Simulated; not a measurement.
Reactions of CH$_{4}$ClFSSi (`FCS[SiH2]Cl`).

Gas-phase electronic energies from the program, PBE0-D4/def2-TZVP geometries. CCSD(T)/CBS is the MP2 limit (def2-TZVPP, def2-QZVPP) plus CCSD(T) − MP2 in def2-TZVPP, frozen cores. This one scheme is used for every species. Functionals use def2-TZVPP. B3LYP here is the variant with VWN-RPA as its local correlation; programs differ in this. One conformer a species, not always the lowest.

```json
{"reaction": "`FCS[SiH2]Cl` + `N[SiH2]S[SiH](N)F` → `FCS[SiH3]` + `N[Si@H](F)S[Si@@H](N)Cl`", "r2SCAN-D4 (kJ/mol)": "-3", "B3LYP-D4 (kJ/mol)": "-4"}
{"reaction": "`FCS[SiH2]Cl` + CH₄ → `C[SiH2]SCF` + HCl", "r2SCAN-D4 (kJ/mol)": "102", "B3LYP-D4 (kJ/mol)": "101"}
{"reaction": "`FCS[SiH2]Cl` → `[CH]F` + `S[SiH2]Cl`", "r2SCAN-D4 (kJ/mol)": "378", "B3LYP-D4 (kJ/mol)": "357"}
{"reaction": "`FCS[SiH2]Cl` + CH₄ → `CCS[SiH2]Cl` + H–F", "r2SCAN-D4 (kJ/mol)": "-30", "B3LYP-D4 (kJ/mol)": "-31"}
{"reaction": "`FCS[SiH2]Cl` + CH₃NH₂ → `CN[SiH2]Cl` + `FCS`", "r2SCAN-D4 (kJ/mol)": "-6", "B3LYP-D4 (kJ/mol)": "-10"}
{"reaction": "`FCS[SiH2]Cl` + `O[SiH](O)F` → `O[SiH](F)O[SiH2]Cl` + `FCS`", "r2SCAN-D4 (kJ/mol)": "-59", "B3LYP-D4 (kJ/mol)": "-66"}
{"reaction": "`FCS[SiH2]Cl` → `FCS` + `[SiH]Cl`", "r2SCAN-D4 (kJ/mol)": "272", "B3LYP-D4 (kJ/mol)": "245"}
{"reaction": "`FCS[SiH2]Cl` + `[SiH3]N[SiH2]Cl` → `[SiH3]N([SiH2]Cl)[SiH2]Cl` + `FCS`", "r2SCAN-D4 (kJ/mol)": "2", "B3LYP-D4 (kJ/mol)": "-1"}
{"reaction": "`FCS[SiH2]Cl` + `O[SiH](O)S[SiH3]` → `O[SiH](O)S[SiH2]Cl` + `FCS[SiH3]`", "r2SCAN-D4 (kJ/mol)": "0", "B3LYP-D4 (kJ/mol)": "0"}
{"reaction": "`FCS[SiH2]Cl` → `FC[SiH](S)Cl`", "r2SCAN-D4 (kJ/mol)": "-26", "B3LYP-D4 (kJ/mol)": "-26"}
```

Question: Give the CCSD(T)/CBS values in the same order. (Best estimate.)

Answer: Computed: -3, 99, 355, -49, -9, -63, 255, -4, 0, -27 kJ/mol.

Largest T1 diagnostic: 0.018, for `[CH]F`.

Wall times of runs on species here (2 to 13 atoms): PBE0-D4/def2-TZVPP single point (22 runs), 0.15 to 15 s each on 2 to 4 threads, plus one NVIDIA H100 GPU for 3 of the runs; PBE0-D4/def2-TZVP vibrational analysis (15 runs), 1.2 s to 2.9 min each on 2 to 4 threads, plus one NVIDIA H100 GPU for one of the runs. They ran on various AMD EPYC and Arm Neoverse processors (where recorded). Some hosts and some GPUs were shared, and the program was a development build.
